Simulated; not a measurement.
Reactions of ClFH2OSZr, SMILES `[OH][Zr]([F])([SH])[Cl]`.

Gas-phase electronic energies from the program, PBE0-D4/def2-TZVP geometries. CBS: MP2 limit from def2 TZ/QZ plus the TZ coupled-cluster correction, frozen cores. This one scheme is used for every species. DFT in def2-TZVPP. def2 core potentials past Kr. For Se, Sn, Zr outer-core shells are correlated without core-valence functions, which leaves a few kJ/mol of doubt a bond. Scalar relativity is left out up to krypton. One conformer a species, not always the lowest.

```tsv
reaction	PBE0-D4 (kJ/mol)	HF/CBS(def2) (kJ/mol)	B2PLYP (kJ/mol)	CCSD(T)/CBS(def2) (kJ/mol)
`[OH][Zr]([F])([SH])[Cl]` + dimethylamine → `C[N](C)[Zr]([F])([SH])[Cl]` + H₂O	45	78	52	41
`[OH][Zr]([F])([SH])[Cl]` + `OBO` → `[OH][Zr]([OH])([SH])[Cl]` + `OBF`	32	25	29	26
`[OH][Zr]([F])([SH])[Cl]` + `C#C[SiH2]CCl` → `C#[C][Zr]([OH])([F])[Cl]` + `S[SiH2]CCl`	42	39	43	42
`[OH][Zr]([F])([SH])[Cl]` + `O[Si]S` → `[OH][Zr]([OH])([F])[SH]` + `S[Si]Cl`	22	33	25	23
`[OH][Zr]([F])([SH])[Cl]` + `N#[C][Sn]([F])([Cl])[Cl]` → `[OH][Zr]([F])([F])[SH]` + `N#[C][Sn]([Cl])([Cl])[Cl]`	-51	-46	-48	-46
`[OH][Zr]([F])([SH])[Cl]` + `N=C=O` → `O=C=[N][Zr]([OH])([F])[Cl]` + H₂S	-34	-59	-41	-40
`[OH][Zr]([F])([SH])[Cl]` + acetylene → `C#[C][Zr]([OH])([F])[Cl]` + H₂S	68	59	64	66
`[OH][Zr]([F])([SH])[Cl]` + `C[N](C)[SnH2][OH]` → `C[N](C)[Zr]([F])([SH])[Cl]` + `[OH][SnH2][OH]`	14	28	13	15
`[OH][Zr]([F])([SH])[Cl]` + H₂Se → `[OH][Zr]([F])([Cl])[SeH]` + H₂S	-7	-9	-8	-10
`[OH][Zr]([F])([SH])[Cl]` + H₂O → `[OH][Zr]([OH])([SH])[Cl]` + H–F	45	47	45	40
```

Largest T1 diagnostic: 0.018, for `N=C=O`.

Wall times of runs on species here (2 to 14 atoms): PBE0-D4/def2-TZVPP single point (25 runs), 0.15 to 8 s each on 2 to 4 threads, plus one NVIDIA H100 GPU for 2 of the runs; PBE0-D4/def2-TZVP vibrational analysis (18 runs), 0.8 s to 2.7 min each on 2 to 4 threads, plus one NVIDIA H100 GPU for 2 of the runs. They ran on various AMD EPYC, Arm Neoverse and Intel Xeon processors (where recorded). Some hosts and some GPUs were shared, and the program was a development build.
